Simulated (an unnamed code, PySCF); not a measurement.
This PySCF input computes a PBE0/def2-TZVPD energy:

```python
from pyscf import gto, scf, dft

mol = gto.M(
    atom='''
    F     0.49065338    0.33242826   -1.27118149
    H     0.09685260    0.12889191   -0.43710122
    O    -0.50155706   -0.26962010    1.09288252
    H    -0.39575297   -1.19933885    1.32351234
    H    -0.10452356    0.23555345    1.81116217
    ''',
    basis='def2-tzvpd',
    charge=0,
    spin=0,
    verbose=4,
)

mf = dft.RKS(mol, xc='pbe0').density_fit(auxbasis='def2-universal-jkfit')
mf.grids.level = 3
mf.conv_tol = 1e-9
mf.max_cycle = 100
mf.max_memory = 1500
mf.kernel()
if not mf.converged:
    mf = mf.newton()
    mf.kernel(mf.make_rdm1())
mf.analyze()
```

Q: Write an input for the same energy in the unnamed code and say what it gives.

A: 
Unnamed-code input:
```yaml
crystal:
  periodic: [false, false, false]
  atoms:
    - {symbol: F, position_ang: [0.49065338, 0.33242826, -1.27118149]}
    - {symbol: H, position_ang: [0.09685260, 0.12889191, -0.43710122]}
    - {symbol: O, position_ang: [-0.50155706, -0.26962010, 1.09288252]}
    - {symbol: H, position_ang: [-0.39575297, -1.19933885, 1.32351234]}
    - {symbol: H, position_ang: [-0.10452356, 0.23555345, 1.81116217]}
basis:
  gaussian:
    orbitals: def2-TZVPD
hamiltonian:
  xc: {name: PBE0}
output: {forces: true}
```
It gives -176.79038 Eh, and PySCF -176.79042 Eh, a difference of 0.04 mEh, from the treatment of integrals and grids.
